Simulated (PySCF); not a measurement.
These are PySCF with PBE-D3(BJ)/def2-TZVP // PBE0-D3(BJ)/def2-SVP values and carry that method's errors. Gas-phase values, no solvent. Excitations are Tamm–Dancoff values on a coarser integration grid. The basis has no diffuse functions, so Rydberg states are missing or too high.

Reference species: [Al(CH3)3(NH3)] (neutral, multiplicity 1).

The T1 excitation (TDA) comes out as 4.53 eV, the LUMO comes out as -0.94 eV and the dipole moment is 4.86 D. The S1–T1 gap (TDA) is 0.06 eV.

Changed species: [Al(CH3)3(N(CH3)3)] (adduct with N(CH3)3; the reference has adduct with NH3).

Problem. Predict the effect on the T1 excitation (TDA), LUMO, dipole moment and S1–T1 gap (TDA).

Solution. the T1 excitation (TDA) rises by 0.76 eV, to 5.29 eV; the LUMO goes up by 0.76 eV, to -0.18 eV; the dipole moment decreases by 0.30 D, to 4.56 D; the S1–T1 gap (TDA) is nearly the same.
